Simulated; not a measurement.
The lutetium ion Lu+, 70 electrons, occupied as [Xe] 4f14 6s2 (the NIST ground configuration).

Calculated with a radial shooting solver on a logarithmic mesh with Libxc functionals: scalar-relativistic Kohn-Sham, TASK exchange with Perdew-Wang LDA correlation, spin-unpolarised, spherical densities, finite nucleus; meta-GGA in the generalised Kohn-Sham scheme; Fermi nuclear charge, rms radius 5.37 fm.

Energy parts (eV):
part                      energy
total                 -396217.63
kinetic                432793.88
electron-nucleus      -975812.36
Hartree                154906.73
exchange-correlation    -8105.89

Orbitals (lengths in bohr, moments of r in powers of bohr; r(max) is where P^2 peaks):
orbital  occ.  eigenvalue (eV)       <r^4>   r(max)      <r>
1s          2        -63326.17   7.095e-07  0.01214  0.01933
2s          2        -10819.09   0.0001085  0.06933  0.08189
2p          6        -9519.218  0.00008378  0.05661  0.07296
3s          2        -2469.108    0.004042   0.1958   0.2127
3p          6        -2077.636    0.004306   0.1931   0.2124
3d         10        -1605.820    0.003352   0.1574   0.1926
4s          2        -504.4682     0.09819   0.4468   0.4792
4p          6        -375.2998      0.1309   0.4677   0.5090
4d         10        -205.7317      0.2014   0.4815   0.5489
4f         14         -18.8245       1.341   0.4696   0.7146
5s          2         -74.0312       3.577    1.045    1.171
5p          6         -42.9414       7.354    1.190    1.374
6s          2         -11.1527       239.2    2.978    3.367

The highest occupied level is 6s at -11.153 eV. Summed over all electrons, <r^2> = 57.52 bohr^2, which gives a Langevin (diamagnetic) susceptibility term of -45.6 x 10^-6 cm^3/mol. The density falls to 0.001 e/bohr^3 at r = 4.72 bohr. For comparison, the ionisation energy in NIST's Atomic Spectra Database is 14.13 eV (semi-empirical). In exact Kohn-Sham theory the highest level is minus the ionisation energy, but local and semilocal functionals leave it too shallow, through self-interaction and a potential that decays too fast; potentials with the right tail come closer. The electron density at the nucleus is 1.181e+06 e/bohr^3 (large components only).

Empty levels of this run are not shown, since the potential may be unsettled where no density lies.

The run behind this needed 0.18 s (wall time) on one thread (processor not recorded).
